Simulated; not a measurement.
Spin states of Li(OH), started from a rough parent molecule geometry. Each multiplicity (1, 3) was relaxed separately from this start (or a copy with other small noise):

```xyz
3

Li    -0.8892    -0.7615    -0.7141
O      0.1467     0.1155     0.1091
H      0.7425     0.6461     0.6050
```

Charge 0. Energies are electronic, without zero-point terms. Runs at multiplicity 5 are not shown (unconverged, doubtful or too high), so this orders the listed states alone. The multiplicity alone is fixed; the spatial state is the one that the search reached.

Q: What spin state does B3LYP (VWN5)/def2-TZVP (unrestricted) prefer here?

A: Singlet < triplet. The singlet lies lowest; the triplet follows 93.5 kcal/mol above it.

| state | ΔE (kcal/mol) | <S²> | point group | bonding | Hessian |
|---|---|---|---|---|---|
| singlet | 0.0 | 0.00 | C∞v | same bonds | minimum |
| triplet | 93.5 | 2.00 | Cs | same bonds | minimum |

- singlet: distances Li1–O2 1.573 Å.
- triplet: distances Li1–O2 2.001 Å.
